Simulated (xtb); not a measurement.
trans-1,3,3,3-tetrafluoropropene (C3H2F4), SMILES F/C=C/C(F)(F)F. All values are semi-empirical tight-binding results from xtb (GFN2-xTB unless named), good for trends rather than for accurate numbers. The structure is a stationary point at GFN2-xTB.

Optimised geometry:

Bond lengths (Å): F1–C2 1.324, C2–C3 1.322, C2–H8 1.082, C3–C4 1.493, C3–H9 1.079, C4–F5 1.342, C4–F6 1.342, C4–F7 1.340. Bond angles (°): F1–C2–C3 121.5, F1–C2–H8 112.8, C3–C2–H8 125.7, C2–C3–C4 122.0, C2–C3–H9 122.6, C4–C3–H9 115.4, C3–C4–F5 111.8, C3–C4–F6 111.8, C3–C4–F7 113.1, F5–C4–F6 106.3, F5–C4–F7 106.7, F6–C4–F7 106.7.

Computed properties:
| Quantity | Value |
|---|---|
| point group as xtb finds it | Cs |
| orbital gap | 5.21 eV |
| dipole moment | 1.52 D |
| zero-point energy | 29.4 kcal/mol |
| G − E(el) at 298.15 K (modified RRHO) | 9.6 kcal/mol |
| static polarisability (D4 model) | 43.6 bohr³ |
| solvation energy, GFN2-xTB/ALPB(water) | -1.4 kcal/mol |
| solvation energy, GFN2-xTB/ALPB(acetonitrile) | -2.5 kcal/mol |

Computed IR lines (harmonic; lines under 4 % of the strongest left out, lines within 3 cm⁻¹ merged):
ν (cm⁻¹): 624 (w), 853 (w), 971 (w), 1039 (vs), 1046 (vs), 1142 (s), 1175 (w), 1242 (m), 1717 (m) (against the strongest line: vs over 80 %, s over 45 %, m over 15 %, w over 4 %, vw less)

Computed atomic charges and the Wiberg bond orders between heavy atoms:
charges (e) F1 -0.17, C2 0.15, C3 -0.09, C4 0.49, F5 -0.20, F6 -0.20, F7 -0.20, H8 0.10, H9 0.11. Bond orders F1–C2 1.02, C2–C3 1.88, C3–C4 0.97, C4–F5 0.95, C4–F6 0.95, C4–F7 0.95.
